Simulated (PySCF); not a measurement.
# How good is the calculation?

Bonds (- single, = double, # triple, : aromatic): C1-O2 1.423 Å, O2-C3 1.335 Å, C3=O4 1.205 Å, C3-C5 1.460 Å, C5:C6 1.361 Å, C6:C7 1.418 Å, C7:C8 1.359 Å, C8:O9 1.342 Å, O9:C5 1.356 Å. C1 carries H10, H11, H12; C6 carries H13; C7 carries H14; C8 carries H15.

Published estimates (parent shift plus substituent increments) and measurements: δ 1H H15 7.60; H13 7.19; H14 6.52 ppm (estimated from measurements, as parent shift plus tabulated substituent increment; solution, not stated per compound (mostly CDCl3 or CCl4); Pretsch, Buehlmann, Badertscher, Structure Determination of Organic Compounds, 4th ed. (2009)).

Calculated, not measured (PySCF 2.14): structure optimised with PBE0-D3(BJ)/def2-TZVP, GIAO B97-2/pcSseg-2 shieldings. One conformer, non-relativistic Hamiltonian, in vacuum, rapidly exchanging positions averaged.

Q: What does the calculation give, and how does it compare?

A: 
Reference values: estimated from measurements, as parent shift plus tabulated substituent increment (solution, not stated per compound (mostly CDCl3 or CCl4); Pretsch, Buehlmann, Badertscher, Structure Determination of Organic Compounds, 4th ed. (2009)).
```tsv
atoms	quantity	reference	computed	computed, scaled
H15	δ 1H	7.60	7.58	7.25
H13	δ 1H	7.19	7.60	7.27
H14	δ 1H	6.52	6.69	6.41
```

Computed shifts are σ(ref) − σ with the named reference compound (TMS for H and C) calculated as an isolated molecule at the same level. The measured values may be among those fitted. Scaled to experiment by linear calibration (H and C: mostly CDCl3 data, vs TMS): 1H (scatter 0.14 ppm rms, 0.16 ppm with the 4 outliers that the fit left out). A few per cent of atoms miss by over 2 rms, more outside the fitted compound classes.

Q: How far are the unscaled 1H shifts from the references?

A: Mean signed difference +0.19 ppm, mean absolute 0.20 ppm over 3 comparisons; the largest is +0.41 ppm at H13 (hydrogen on an aromatic CH).

Timing: the B97-2/pcSseg-2 NMR shielding run behind this (15 atoms in its input) took 2.5 min (wall time) on 2 threads of Intel Xeon at 2.5 GHz, with a peak memory of 2.6 GiB. The host was shared with other jobs, which can slow a run.
